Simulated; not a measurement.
Ideal-gas functions of `[SH][K]` at 400 K and 1 bar, from a frequency run at PBE0-D4/def2-TZVP.

Molar mass 72.17 g/mol, point group Cs (symmetry number 1), electronic degeneracy 1, moments of inertia 1.741, 143.525, 145.267 u Å². Harmonic wavenumbers (cm⁻¹, unscaled): 252, 293, 2693.

Use S(trans) = R[1.5 ln M + 2.5 ln T − 1.1517]; rotational temperatures θ = 24.2544 K / I; S(rot) = R[ln(√π/σ · √(T³/θAθBθC)) + 1.5]; for each mode x = 1.438777 ν̃/T, S = R[x/(eˣ − 1) − ln(1 − e⁻ˣ)] and H = RT x/(eˣ − 1); 1 cm⁻¹ = 0.0119627 kJ/mol; R = 8.31446 J/(mol·K).

Q: By hand: the entropy, in J/(mol·K).

A: Translation 168.3. Rotation: θ = 13.9313, 0.169, 0.167 K, giving 95.8. Vibration, mode by mode: 9.41, 8.25, 0.01, in all 17.7. Electronic 0.0. Sum 281.8 J/(mol·K).

Q: By hand: H − E and G − E in kJ/mol, counted from the electronic energy.

A: Zero-point energy ½ × 3238 × 0.0119627 = 19.4; thermal vibration 3.9; translation, rotation and pV give 4 RT = 13.3. H − E = 36.6 kJ/mol, and G − E = 36.6 − 400 × 281.8/1000 = -76.1 kJ/mol.

Vibration gives 6 % of the entropy.

Wall-clock times of runs on this molecule (3 atoms): PBE0-D4/def2-TZVP relaxation, 7.5 s; PBE0-D4/def2-TZVP vibrational analysis, 9.5 s. They ran on 2 threads of AMD EPYC 7R13. The hosts were shared, and the program was a development build.
